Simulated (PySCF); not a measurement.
Atoms are numbered as in `[CH3:1][Si:2]([CH3:3])([Cl:4])[Si:5]([CH3:6])([Cl:7])[Cl:8]`. Hydrogens are named by the atom that carries them.

GIAO PBE0/pcSseg-1 shifts (PySCF 2.14.0 with density-fitted response routines, gas phase, non-relativistic, equivalent atoms averaged), each against references optimised in the same way as the molecule (TMS, HCl).

On the GFN2-xTB geometry: C6 10.9, C1/C3 4.6, Si5 36.5, Si2 17.5, Cl7/Cl8 70, Cl4 -13, H(C6) 0.78, H(C1)/H(C3) 0.53 ppm.

Q: What changes on the PBE0-D3(BJ)/def2-SVP geometry?

A: 
| atoms | δ (ppm) | change |
| --- | --- | --- |
| C6 | 6.5 | -4.4 |
| C1/C3 | 1.2 | -3.4 |
| Si5 | 48.9 | +12.4 |
| Si2 | 26.3 | +8.8 |
| Cl7/Cl8 | 63 | -7 |
| Cl4 | -16 | -3 |
| H(C6) | 0.81 | +0.03 |
| H(C1)/H(C3) | 0.54 | +0.01 |

Bonds between heavy atoms that differ most (equivalent bonds averaged): Si2–Cl4 2.043 → 2.095 Å, Si5–C6 1.906 → 1.859 Å, Si5–Cl7 2.042 → 2.082 Å, C1–Si2 1.907 → 1.867 Å, Si2–Si5 2.340 → 2.333 Å. Mean change of bonds to hydrogen: C–H +0.014 Å. The two structures also differ in conformation, which adds to the changes.

Time and hardware: of two timed runs behind this (PBE0/pcSseg-1 NMR shielding; inputs of 17 atoms), the shorter took 43 s of wall time and the longer 58 s, on one thread (processor not recorded).
